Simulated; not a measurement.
Values are calculated unless marked as measured or tabulated.
Hs4+, configuration [Rn] 5f14 6d4. Code: a radial shooting solver on a logarithmic mesh with Libxc functionals. Model: scalar-relativistic Kohn-Sham, PBE, spin-polarised, spherical densities, finite nucleus; open shells are filled with parallel spins first (spin-orbit coupling, left out, can overturn this in heavy ions); Fermi nuclear charge, rms radius 5.97 fm (estimated from 0.836 A^(1/3) + 0.57 fm).

Normalised radial functions P(r) = r R(r), r in bohr:

r           6p up
0.001168   0.0062
0.00136    0.0078
0.001583   0.0099
0.001843   0.0124
0.002146   0.0156
0.002498   0.0195
0.002908   0.0244
0.003385   0.0304
0.003973   0.0383
0.004625   0.0474
0.005384   0.0583
0.006268   0.0713
0.007297   0.0865
0.008495   0.1040
0.009889   0.1235
0.01151    0.1446
0.0134     0.1662
0.01573    0.1877
0.01831    0.2046
0.02132    0.2146
0.02481    0.2138
0.02889    0.1979
0.03363    0.1627
0.03915    0.1057
0.04558    0.0275
0.05306   -0.0663
0.06227   -0.1685
0.07249   -0.2493
0.08439   -0.2904
0.09824   -0.2700
0.1144    -0.1764
0.1331    -0.0180
0.155      0.1708
0.1804     0.3323
0.2101     0.4014
0.2465     0.3232
0.287      0.1058
0.3341    -0.1893
0.3889    -0.4546
0.4528    -0.5763
0.5271    -0.4837
0.6137    -0.1856
0.7144     0.2314
0.8317     0.6430
0.976      0.9507
1.136      1.0645
1.323      1.0079
1.54       0.8303
1.793      0.6001
2.087      0.3793
2.429      0.2077
2.828      0.0971
3.293      0.0382
3.864      0.0115
4.498      0.0029
5.237      0.0005
6.096      0.0001
7.097      0.0000

6p up: eigenvalue -90.377 eV, 4 radial nodes at r = 0.0478, 0.135, 0.304, 0.658 bohr, <r> = 1.28 bohr, 90 % of the charge inside 1.82 bohr.

Time and hardware: the calculation behind this took 0.53 s of wall time on one thread (processor not recorded).
